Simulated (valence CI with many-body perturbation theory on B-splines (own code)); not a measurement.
Values are calculated unless marked as measured or tabulated.
**Level structure of Hs LVIII**

Level of theory: configuration interaction combined with many-body perturbation theory (CI+MBPT): five valence electrons over a frozen Dirac-Fock core [Kr] 4d10, a basis of 7 s, 7 p, 7 d, 7 f, 4 g, 2 h functions for each j, with the one-electron correlation potential Σ1, the two-electron term Σ2, the three-electron term Σ3, Breit, model QED; selected CI, second order for the rest, scaled by the run's own slope (own B-spline code, finite nucleus).

No measured spectrum was set against this ion. As an estimate, large intervals hold to a few tenths of a per cent, small ones and those within an open d or f shell to about a per cent. Among the levels kept, up to 950 cm⁻¹ of a level comes from second order outside the variational space, and about a tenth of that is noise between levels of different J, which matters for small intervals. Only levels of the ground parity were solved; by the run's estimate the other parity begins above the list, which can be wrong where configurations are misplaced. The start configuration was taken from a lighter ion of the sequence.

Levels 91 to 135 of 193, with energies above the lowest level, (4f5/2^5) J=5/2. "Leading %" is the weight of the configuration and term that name the level; weights of strongly mixed levels are sums over their largest components and can fall short. In the jj column 3d3/2^4 stands for four electrons in 3d with j = 3/2.

```tsv
No.	Configuration	Term	J	E (cm⁻¹)	Leading %	Leading jj	g
91	4f⁵	²O°	23/2	900040	100	4f5/2^2 4f7/2^3 (100 %)	1.034
92	4f⁵	²H°	11/2	901160	38	4f5/2^2 4f7/2^3 (96 %)	1.032
93	4f⁵	²D°	3/2	903010	28	4f5/2^2 4f7/2^3 (94 %)	1.426
94	4f⁵	⁴F°	5/2	905170	25	4f5/2^2 4f7/2^3 (95 %)	1.079
95	4f⁵	²L°	15/2	905810	41	4f5/2^2 4f7/2^3 (98 %)	1.047
96	4f⁵	²D°	3/2	912940	38	4f5/2^3 4f7/2^2 (71 %)	0.941
97	4f⁵	⁴F°	9/2	914040	29	4f5/2^2 4f7/2^3 (93 %)	1.070
98	4f⁵	⁴G°	5/2	918290	25	4f5/2^2 4f7/2^3 (67 %)	0.996
99	4f⁵	⁴I°	13/2	918630	52	4f5/2^2 4f7/2^3 (97 %)	1.072
100	4f⁵	²F°	7/2	922670	39	4f5/2^2 4f7/2^3 (96 %)	1.063
101	4f⁵	²L°	17/2	933610	85	4f5/2^2 4f7/2^3 (97 %)	1.047
102	4f⁵	⁴I°	9/2	933960	34	4f5/2^2 4f7/2^3 (90 %)	0.973
103	4f⁵	²G°	7/2	934790	45	4f5/2^2 4f7/2^3 (93 %)	0.999
104	4f⁵	²H°	11/2	935520	34	4f5/2^2 4f7/2^3 (94 %)	1.030
105	4f⁵	⁴F°	3/2	936060	31	4f5/2^2 4f7/2^3 (94 %)	0.980
106	4f⁵	²F°	5/2	936070	26	4f5/2^2 4f7/2^3 (65 %)	1.074
107	4f⁵	⁴H°	13/2	938840	42	4f5/2^2 4f7/2^3 (97 %)	1.091
108	4f⁵	²I°	11/2	941010	45	4f5/2^2 4f7/2^3 (97 %)	1.015
109	4f⁵	²K°	15/2	953850	52	4f5/2^2 4f7/2^3 (96 %)	1.064
110	4f⁵	⁴G°	9/2	957570	28	4f5/2^2 4f7/2^3 (93 %)	1.046
111	4f⁵	⁴G°	7/2	965800	33	4f5/2^2 4f7/2^3 (95 %)	1.182
112	4f⁵	²F°	5/2	974550	58	4f5/2^2 4f7/2^3 (84 %)	0.995
113	4f⁵	²K°	13/2	975170	28	4f5/2^2 4f7/2^3 (96 %)	1.034
114	4f⁵	⁴H°	7/2	978240	27	4f5/2^2 4f7/2^3 (92 %)	1.131
115	4f⁵	²I°	11/2	978890	41	4f5/2^2 4f7/2^3 (94 %)	1.051
116	4f⁵	²M°	17/2	980410	50	4f5/2^2 4f7/2^3 (98 %)	1.045
117	4f⁵	²H°	9/2	982970	51	4f5/2^2 4f7/2^3 (92 %)	0.995
118	4f⁵	²I°	13/2	991070	40	4f5/2^2 4f7/2^3 (97 %)	1.042
119	4f⁵	²P°	1/2	994450	59	4f5/2^2 4f7/2^3 (98 %)	1.088
120	4f⁵	²M°	19/2	999300	94	4f5/2^2 4f7/2^3 (98 %)	1.039
121	4f⁵	²F°	5/2	1001700	48	4f5/2^2 4f7/2^3 (83 %)	1.022
122	4f⁵	²K°	15/2	1004400	72	4f5/2^2 4f7/2^3 (95 %)	1.062
123	4f⁵	⁴H°	11/2	1015800	38	4f5/2^2 4f7/2^3 (96 %)	1.066
124	4f⁵	⁴F°	3/2	1017300	50	4f5/2^2 4f7/2^3 (98 %)	0.865
125	4f⁵	⁴F°	9/2	1017300	36	4f5/2^2 4f7/2^3 (97 %)	1.115
126	4f⁵	²H°	9/2	1026700	39	4f5/2^2 4f7/2^3 (89 %)	1.049
127	4f⁵	²P°	1/2	1034200	44	4f5/2^2 4f7/2^3 (90 %)	0.673
128	4f⁵	²D°	3/2	1041200	58	4f5/2^2 4f7/2^3 (85 %)	1.027
129	4f⁵	²F°	7/2	1043400	43	4f5/2^2 4f7/2^3 (90 %)	1.028
130	4f⁵	⁴I°	11/2	1045500	49	4f5/2^2 4f7/2^3 (96 %)	1.009
131	4f⁵	⁴D°	5/2	1048500	32	4f5/2^2 4f7/2^3 (88 %)	1.145
132	4f⁵	⁴I°	15/2	1052100	46	4f5/2^2 4f7/2^3 (90 %)	1.072
133	4f⁵	²K°	13/2	1053100	44	4f5/2^2 4f7/2^3 (96 %)	1.017
134	4f⁵	²G°	7/2	1066300	42	4f5/2^2 4f7/2^3 (97 %)	0.982
135	4f⁵	²H°	9/2	1071400	43	4f5/2^2 4f7/2^3 (96 %)	1.039
```

Where two levels of one J and parity lie close, their mixing, g and order are uncertain.

Time and hardware: the run behind this took 6.2 min of wall time on one thread of Intel Xeon at 2.3 GHz. The host was shared with other jobs.
